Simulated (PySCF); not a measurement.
Si(F)(Br)(NH2)2 (BrFH4N2Si), SMILES Br[Si](F)(N)N. Atoms are numbered in the order given.

```xyz
9

N     -1.6691    -1.2192     0.7543
Si    -0.1299    -0.5025     0.6432
N      1.0678    -1.6991     0.5279
F     -0.0356     0.4747     1.9378
Br     0.2203     0.8511    -1.0825
H     -1.9663    -1.9052     0.0696
H     -2.4496    -0.6967     1.1368
H      1.0896    -2.4826     1.1714
H      1.9631    -1.5155     0.0911
```
Charge 0, spin multiplicity 1.

Coordinates come from a ωB97X-D3(BJ)/def2-SVP optimisation. This is a generated structure with no PubChem entry under its InChIKey; it may be hypothetical. Other conformers were not sampled.

Level of theory: B3LYP/def2-TZVP in PySCF.

ESP charges are fitted to the potential on shells at 1.4 to 2.0 van der Waals radii. Atomic charges (e):

```
atom    IAO  meta-Löwdin  Löwdin  Mulliken  ESP fit
----  -----  -----------  ------  --------  -------
N1    -0.87        -0.74   -0.23     -0.59    -0.86
Si2    1.46         1.31   -0.37      0.82     0.70
N3    -0.87        -0.74   -0.23     -0.59    -0.92
F4    -0.55        -0.51     [?]     -0.32    -0.25
Br5   -0.30        -0.30     [?]     -0.26    -0.18
H6     0.28         0.25     [?]      0.23     0.36
H7     0.28         0.25     [?]      0.24     0.37
H8     0.28         0.25     [?]      0.24     0.41
H9     0.29         0.25     [?]      0.24     0.37
```

### Question
Some entries are withheld; supply them. (An estimate is asked for; the answer gives what the named calculation found.)

### Answer

- F4, Löwdin: 0.00
- Br5, Löwdin: 0.17
- H6, Löwdin: 0.16
- H7, Löwdin: 0.17
- H8, Löwdin: 0.16
- H9, Löwdin: 0.16

### Question
Give the Mayer and Wiberg (Löwdin basis) orders of the bonds. (An estimate is asked for; the answer gives what the named calculation found.)

### Answer

| bond | Mayer | Wiberg |
|---|---|---|
| N1–Si2 | 1.19 | 1.54 |
| Si2–N3 | 1.20 | 1.56 |
| Si2–F4 | 1.09 | 1.65 |
| Si2–Br5 | 1.09 | 1.69 |
| N1–H6 | 0.92 | 0.95 |
| N1–H7 | 0.92 | 0.95 |
| N3–H8 | 0.91 | 0.95 |
| N3–H9 | 0.91 | 0.95 |
